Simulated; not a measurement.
The gradient vanishes at this geometry of H4NSi (the H3N–SiH isomer, point group Cs), reached from a start meant as HN–SiH3 but with the positions of N and Si exchanged.

```xyz
6

N     -0.5564     0.0411     0.0024
Si     1.2250    -0.9537    -0.4360
H      1.9293     0.2711     0.1980
H     -0.6416     0.2092     1.0083
H     -1.3609    -0.5136    -0.2981
H     -0.5955     0.9457    -0.4747
```
Charge 0, spin multiplicity 2.

A frequency calculation with PBE/def2-TZVP, unrestricted follows. What does it show?

Minimum. Harmonic wavenumbers (cm⁻¹): 175, 386, 527, 533, 844, 1179, 1602, 1603, 1906, 3373, 3478, 3495. The intended structure (SMILES [NH][SiH3]) lies 1.65 kcal/mol higher in electronic energy at this level; zero-point energy (21.9 kcal/mol for it, 27.3 for H3N–SiH) reverses that order. At this point <S²> = 0.76.
